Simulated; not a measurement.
B(H)(Me)2(PH3) (C2H10BP), SMILES CBC.P (of its parts, which are bonded in the computed structure), neutral, multiplicity 1.

Coordinates come from a B3LYP-D3(BJ)/def2-SVP optimisation. The structure was generated by enumeration; whether it is a known compound was not checked.

Two levels are set side by side: PBE/def2-SVPD and PBE0/def2-SVPD. Energy differences of separate SCF runs at the same geometry; the states with an electron removed or added have multiplicity 2 and 2. Differences are taken from unrounded values.

```
quantity                            PBE
---------------------------------  ----
vertical ionisation energy (eV)    9.55
vertical singlet–triplet gap (eV)  6.17
```

Q: These are the PBE values. What does PBE0 give? (An estimate is asked for; the answer gives what the named calculation found.)

A: 
```tsv
quantity	PBE0	PBE minus PBE0
vertical ionisation energy (eV)	9.85	-0.30
vertical singlet–triplet gap (eV)	6.50	-0.33
```
